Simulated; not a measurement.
Reactions of CH₇BOSi (`BC[SiH2]O`).

Gas-phase electronic energies from the program, PBE0-D4/def2-TZVP geometries. CCSD(T)/CBS is the MP2 limit (def2-TZVPP, def2-QZVPP) plus CCSD(T) − MP2 in def2-TZVPP, frozen cores. This one scheme is used for every species. DFT in def2-TZVPP. Elements past krypton have def2 core potentials. For I, Te outer-core shells are correlated without core-valence functions, which leaves a few kJ/mol of doubt a bond. Each species was taken in one conformer, which may not be the lowest. Close contacts that the SMILES don't draw, and that count in the energies: I···B 2.66 Å in `BB(C)I`.

| reaction | CCSD(T)/CBS(def2) (kcal/mol) |
| --- | --- |
| `BC[SiH2]O` + `CBI` → `BB(C)I` + `C[SiH2]O` | ? |
| `BC[SiH2]O` + `CSC=N` → `BN=CSC` + `C[SiH2]O` | -23.5 |
| `BC[SiH2]O` + CH₃OH → `COC[SiH2]O` + BH₃ | 30.1 |
| `BC[SiH2]O` + H–F → `O[SiH2]F` + `BC` | ? |
| `BC[SiH2]O` + `NC[TeH]` → `BNC[TeH]` + `C[SiH2]O` | -34.0 |
| `BC[SiH2]O` + CH₃SH → `CSC[SiH2]O` + BH₃ | 16.0 |
| `BC[SiH2]O` + `N#CN` → `N#CN[SiH2]O` + `BC` | -13.2 |

(1) Fill in the missing values. (Best estimate.)

Largest T1 diagnostic: 0.015, for `BN=CSC`.

## Answers

(1) The calculation gave: `BC[SiH2]O` + `CBI` → `BB(C)I` + `C[SiH2]O`: +3.4 kcal/mol; `BC[SiH2]O` + H–F → `O[SiH2]F` + `BC`: -32.3 kcal/mol.

Wall-clock times of runs on species here (2 to 13 atoms): PBE0-D4/def2-TZVPP single point (18 runs), 0.15 to 4.3 s each; PBE0-D4/def2-TZVP vibrational analysis (16 runs), 1.2 s to 3.4 min each. They ran on 2 to 4 threads of various AMD EPYC, Arm Neoverse and Intel Xeon processors (where recorded). Some hosts were shared with other jobs. The program was a development build.
